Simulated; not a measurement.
A geometry optimisation was started from the structure below. Be3O3, start arrangement: planar triangle, atoms in the order Be-O-Be-O-Be-O.

```xyz
6

Be    -1.5544    -0.8990     0.0000
O      0.0000    -0.8990     0.0000
Be     1.5544    -0.8990     0.0000
O      0.7772     0.4534     0.0000
Be     0.0000     1.7901     0.0000
O     -0.7772     0.4534     0.0000
```
Charge 0, spin multiplicity 1.

### Question
What does the optimisation end at, by PBE0-D3(BJ)/def2-TZVP, restricted?

### Answer
After 8 energy evaluations the energy has fallen by 411.3 kcal/mol and the atoms rearrange to a network that is planar, 9 bonds (3 Be with 4 neighbours, 3 O with 2 neighbours). Against the start: No longer counted as bonds: O2–O4 (1.56 → 2.75 Å), O2–O6 (1.56 → 2.75 Å), O4–O6 (1.55 → 2.75 Å). Newly counted as bonds: Be1–Be3 (3.11 → 2.18 Å), Be1–Be5 (3.11 → 2.18 Å), Be3–Be5 (3.11 → 2.18 Å). The end point (D3h): minimum.

Final geometry:
```xyz
6

Be    -1.0899    -0.6292     0.0000
O      0.0000    -1.5892     0.0000
Be     1.0899    -0.6292     0.0000
O      1.3763     0.7946     0.0000
Be     0.0000     1.2584     0.0000
O     -1.3763     0.7946     0.0000
```

The multiplicity was held at 1; other spin states were not compared, and one may lie lower. Bonds are judged by distance (1.2 times the sum of covalent radii, 1.32 for bridging hydrogen, 1.5 where pieces are held stiffly; atoms across a flat four-ring of two O, N, S or halogen bridges, and doubly bridged s-block atoms, are not joined).
